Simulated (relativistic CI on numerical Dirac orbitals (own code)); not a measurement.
What each ingredient does to the levels of Bk⁶⁸⁺

Base calculation: Dirac-Coulomb-Breit CI, KLI orbitals optimised for each configuration, QED by a radiative potential, unscaled Slater integrals.

CI space (outside the closed core [Ar]): 3d¹⁰4s, 3d¹⁰4p, 3d¹⁰4d, 3d¹⁰4f, 3d¹⁰5s, 3d¹⁰5p, 3d¹⁰5d, 3d¹⁰5f, 3d¹⁰5g, 3d⁹4p², 3d⁹4s², 3d⁸4s4p², 3d¹⁰6s, 3d⁹4p4d, 3d¹⁰6p, 3d¹⁰6d, 3d⁹4p4f, 3d⁹4s4p, 3d¹⁰6f, 3d⁸4s4d², 3d⁹4d², 3d⁸4s4f², 3d¹⁰7s, 3d⁹4d4f, 3d⁹4s4d, 3d⁹4f², 3d¹⁰8s, 3d⁹4s4f, 3d⁸4s²4p, 3d⁹4s5s, 3d⁸4s²4d, 3d⁹4s5p, 3d⁸4s²4f, 3d⁸4s4p4d, 3d⁹4s5d, 3d⁹4s5f. Levels of other configurations are missing.

Variants: (1) one mean potential for all configurations. Shifts of the energy above 3d¹⁰4s ²S1/2, in eV, for the lowest level and the first level of each name with at least 55 % of one term (blank where a level changes its place among those of its configuration and J or its character, or is not in the variant):

| Level | Base | Δ(1) |
| --- | --- | --- |
| 3d¹⁰4s ²S1/2 | 0.00 | 0.00 |
| 3d¹⁰4p ²P°1/2 | 163.84 | +0.02 |
| 3d¹⁰4p ²P°3/2 | 595.19 | +0.02 |
| 3d¹⁰4d ²D3/2 | 825.16 | -0.10 |
| 3d¹⁰4d ²D5/2 | 911.65 | -0.10 |
| 3d¹⁰4f ²F°5/2 | 1150.75 | -0.41 |
| 3d¹⁰4f ²F°7/2 | 1177.22 | -0.41 |
| 3d¹⁰5s ²S1/2 | 2133.33 | -0.51 |
| 3d¹⁰5p ²P°1/2 | 2212.71 | -0.44 |
| 3d¹⁰5p ²P°3/2 | 2418.39 | -0.46 |
| 3d¹⁰5d ²D3/2 | 2529.64 | -0.51 |
| 3d¹⁰5d ²D5/2 | 2572.23 | -0.51 |
| 3d¹⁰5f ²F°5/2 | 2679.55 | -0.64 |
| 3d¹⁰5f ²F°7/2 | 2694.26 | -0.64 |
| 3d¹⁰5g ²G7/2 | 2753.24 | -0.81 |
| 3d¹⁰5g ²G9/2 | 2759.86 | -0.80 |
| 3d⁹4s² ²D5/2 | 3002.25 | -1.00 |
| 3d¹⁰6s ²S1/2 | 3205.18 | -0.61 |
| 3d⁹4s² ²D3/2 | 3243.95 | -0.71 |
| 3d¹⁰6p ²P°1/2 | 3249.52 | -0.53 |
| 3d¹⁰6p ²P°3/2 | 3363.59 | -0.57 |
| 3d⁹4s4p ⁴F°3/2 | 3385.65 | -0.75 |

At this charge energies of transitions that change n are usually good to better than 1 %, and those within a shell (Δn = 0) to a few per cent.

Ionisation energy from the two ground configurations alone: base 5362.58 eV. The NIST ASD value (theoretical) is 5360 eV.

LS names give the leading component of a level, which can be under half, so a name can repeat, a term be missing and a line seem to break the LS rules.

Of two timed runs behind this, the shorter needed 3.1 s of wall time and the longer 3.8 s, on one thread (processor not recorded).
